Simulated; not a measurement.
`C/C(F)=C\F` and `BC/C=C(/C)F` differ in one atom or group (the configuration at the double bond changes too).

PBE0-D4/def2-TZVP geometries, multiplicity 1. Each molecule was computed in one conformer, which needn't be the lowest.

```csv
property,`C/C(F)=C\F`
LUMO energy (PBE/def2-TZVPP) / eV,-0.45
HOMO energy (ωB97M-V/def2-TZVPP) / eV,-9.40
HOMO energy (B3LYP/def2-TZVPP) / eV,-6.94
LUMO energy (ωB97M-V/def2-TZVPP) / eV,2.71
LUMO energy (PBE0/def2-TZVPP) / eV,0.56
LUMO energy (B3LYP/def2-TZVPP) / eV,0.27
```

Problem. What does the change do to each property? (Best estimate.)

Solution. The program gave:
```csv
property,`BC/C=C(/C)F`,shift
LUMO energy (PBE/def2-TZVPP) / eV,-1.83,-1.38
HOMO energy (ωB97M-V/def2-TZVPP) / eV,-9.42,-0.02
HOMO energy (B3LYP/def2-TZVPP) / eV,-7.07,-0.13
LUMO energy (ωB97M-V/def2-TZVPP) / eV,1.13,-1.58
LUMO energy (PBE0/def2-TZVPP) / eV,-0.86,-1.42
LUMO energy (B3LYP/def2-TZVPP) / eV,-1.07,-1.34
```

With PBE0 the HOMO falls by 0.15 eV and the LUMO falls by 1.42 eV, so the gap narrows by about 1.27 eV. PBE moves the HOMO by -0.37 eV and ωB97M-V by -0.02 eV.

B3LYP here is the variant with VWN-RPA as its local correlation; programs differ in this.

Positive LUMOs are unbound, so they and the gaps depend on the basis.

Wall times of runs on species here (9 to 14 atoms): PBE0-D4/def2-TZVPP single point (2 runs), 2.6 to 3.2 s each on 2 to 4 threads; PBE0-D4/def2-TZVP vibrational analysis, 1.8 min on 2 threads. The processor was Arm Neoverse V2 (where recorded). Some hosts were shared, and the program was a development build.
